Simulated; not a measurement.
Geometry optimisation, DFT LDA, scalar-relativistic, plane waves, PAW.

Input:

```yaml
crystal:
  lattice:
    - [8.1, 0.0, 0.0]
    - [0.0, 5.727565, 0.0]
    - [0.0, 0.0, 18.727565]
  atoms:
    - { symbol: Al, position: [0.0, 0.0, 0.0533972] }
    - { symbol: Al, position: [0.5, 0.0, 0.0533972] }
    - { symbol: Al, position: [0.0, 0.5, 0.0533972] }
    - { symbol: Al, position: [0.5, 0.5, 0.0533972] }
    - { symbol: Al, position: [0.25, 0.25, 0.1298562] }
    - { symbol: Al, position: [0.75, 0.25, 0.1298562] }
    - { symbol: Al, position: [0.25, 0.75, 0.1298562] }
    - { symbol: Al, position: [0.75, 0.75, 0.1298562] }
    - { symbol: Al, position: [0.0, 0.0, 0.2063153] }
    - { symbol: Al, position: [0.5, 0.0, 0.2063153] }
    - { symbol: Al, position: [0.0, 0.5, 0.2063153] }
    - { symbol: Al, position: [0.5, 0.5, 0.2063153] }
    - { symbol: Al, position: [0.25, 0.25, 0.2827743] }
    - { symbol: Al, position: [0.75, 0.25, 0.2827743] }
    - { symbol: Al, position: [0.25, 0.75, 0.2827743] }
    - { symbol: Al, position: [0.75, 0.75, 0.2827743] }
    - { symbol: Al, position: [0.0, 0.0, 0.3592333] }
    - { symbol: Al, position: [0.5, 0.0, 0.3592333] }
    - { symbol: Al, position: [0.0, 0.5, 0.3592333] }
    - { symbol: Al, position: [0.5, 0.5, 0.3592333] }
    - { symbol: Ge, position: [0.6559074, 0.1504901, 0.4628239] }
    - { symbol: H, position: [0.7530774, -0.0239726, 0.5137649] }
    - { symbol: H, position: [0.5587373, 0.3249528, 0.5137649] }
basis:
  ecutwfc: 420.0
kpoints:
  mp_grid: { grid: [2, 3, 1] }
hamiltonian:
  xc: lda
  pseudopotentials: { kind: paw, paw: { folder: soft_1 } }
scf:
  occupations: { method: gaussian, width: 0.05 }
  lower_state_search: "off"
relax:
  f_tol: 0.03
  max_steps: 60
  adjacent_minimum: "off"
  constraints: [{ sites: [0, 1, 2, 3, 4, 5, 6, 7] }]
```

Command:

```bash
$ dft run input.yaml --threads 2 --pin off --max-ram 5120MiB --backend cpu --events-out ev --progress --plain --runs-dir out
```

Question: Where does it end, and by what steps?

Answer: It converged. The force dipped under the threshold on the way, but the program's further checks kept it going. Limits of this set-up: thin slab, slab without dipole correction, no dispersion correction for a molecule that may bind weakly, PAW files made for another functional. After 18 steps the energy has fallen by 1.275 eV; H23 moved furthest, 1.74 Å. Joined: Al17–Ge21 (3.50 → 2.53 Å).

```json
{"step": "0", "energy less start (eV)": "0.0000", "largest force component (eV/Å)": "0.621", "accepted": "yes"}
{"step": "1", "energy less start (eV)": "-0.3888", "largest force component (eV/Å)": "0.274", "accepted": "yes"}
{"step": "2", "energy less start (eV)": "-0.5487", "largest force component (eV/Å)": "0.133", "accepted": "yes"}
{"step": "3", "energy less start (eV)": "-0.6175", "largest force component (eV/Å)": "0.100", "accepted": "yes"}
{"step": "4", "energy less start (eV)": "-0.6868", "largest force component (eV/Å)": "0.161", "accepted": "yes"}
{"step": "5", "energy less start (eV)": "-0.7806", "largest force component (eV/Å)": "0.248", "accepted": "yes"}
{"step": "6", "energy less start (eV)": "-0.9046", "largest force component (eV/Å)": "0.299", "accepted": "yes"}
{"step": "7", "energy less start (eV)": "-1.0410", "largest force component (eV/Å)": "0.284", "accepted": "yes"}
{"step": "8", "energy less start (eV)": "-1.1741", "largest force component (eV/Å)": "0.321", "accepted": "yes"}
{"step": "9", "energy less start (eV)": "-1.2391", "largest force component (eV/Å)": "0.184", "accepted": "yes"}
{"step": "10", "energy less start (eV)": "-1.2597", "largest force component (eV/Å)": "0.172", "accepted": "yes"}
{"step": "11", "energy less start (eV)": "-1.2634", "largest force component (eV/Å)": "0.128", "accepted": "yes"}
{"step": "12", "energy less start (eV)": "-1.2679", "largest force component (eV/Å)": "0.185", "accepted": "yes"}
{"step": "13", "energy less start (eV)": "-1.2728", "largest force component (eV/Å)": "0.044", "accepted": "yes"}
{"step": "14", "energy less start (eV)": "-1.2739", "largest force component (eV/Å)": "0.010", "accepted": "yes"}
{"step": "15", "energy less start (eV)": "-1.2747", "largest force component (eV/Å)": "0.019", "accepted": "yes"}
{"step": "16", "energy less start (eV)": "-1.2750", "largest force component (eV/Å)": "0.032", "accepted": "yes"}
{"step": "17", "energy less start (eV)": "-1.2750", "largest force component (eV/Å)": "0.014", "accepted": "yes"}
{"step": "18", "energy less start (eV)": "-1.2750", "largest force component (eV/Å)": "0.014", "accepted": "yes"}
```

```xyz
23
Lattice="8.1000 0.0000 0.0000 0.0000 5.7276 0.0000 0.0000 0.0000 18.7276" Properties=species:S:1:pos:R:3
Al 0.000 0.000 1.000
Al 4.050 0.000 1.000
Al 0.000 2.864 1.000
Al 4.050 2.864 1.000
Al 2.025 1.432 2.432
Al 6.075 1.432 2.432
Al 2.025 4.296 2.432
Al 6.075 4.296 2.432
Al -0.015 0.000 3.802
Al 4.064 -0.001 3.802
Al 0.058 2.863 3.704
Al 3.992 2.863 3.704
Al 2.025 1.396 5.256
Al 6.075 1.454 5.102
Al 2.025 4.329 5.256
Al 6.075 4.271 5.102
Al -0.123 -0.002 6.539
Al 4.172 -0.003 6.539
Al -0.022 2.862 6.360
Al 4.071 2.862 6.360
Ge 6.075 -0.006 8.214
H 6.081 -1.241 9.158
H 6.079 1.233 9.153
```

Whether the end is a true minimum wasn't checked by a vibrational analysis.

The run took 57 s on 2 threads of Intel(R) Xeon(R) 6975P-C (Granite Rapids) (shared host), peak memory 0.98 GiB.
